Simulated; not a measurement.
Question: Predict a relaxed structure of CdMe(OMe) (C2H6CdO), charge 0, singlet, at PBE0-D4/def2-SVP.

Answer: 
```
atom    x (Å)    y (Å)    z (Å)
 Cd1   0.4390  -0.2546   0.4092
  C2   0.9135  -0.2074   2.4419
  H3  -0.0025  -0.2689   3.0467
  H4   1.4382   0.7262   2.6903
  H5   1.5628  -1.0568   2.7002
  O6   0.1142  -0.3929  -1.5340
  C7  -0.8901   0.2271  -2.2575
  H8  -1.9164  -0.0882  -1.9685
  H9  -0.7844  -0.0215  -3.3322
 H10  -0.8743   1.3371  -2.1961
```
The metal has 2 neighbours: C 2.09 Å, O 1.98 Å. This is one stationary point.

In the def2 sets Cd takes a core potential; there is no spin–orbit coupling.

The PBE0-D4/def2-SVP relaxation behind this (10 atoms in its input) needed 29 s on 4 threads of Intel Xeon at 2.5 GHz. The host was shared, and the program was a development build.
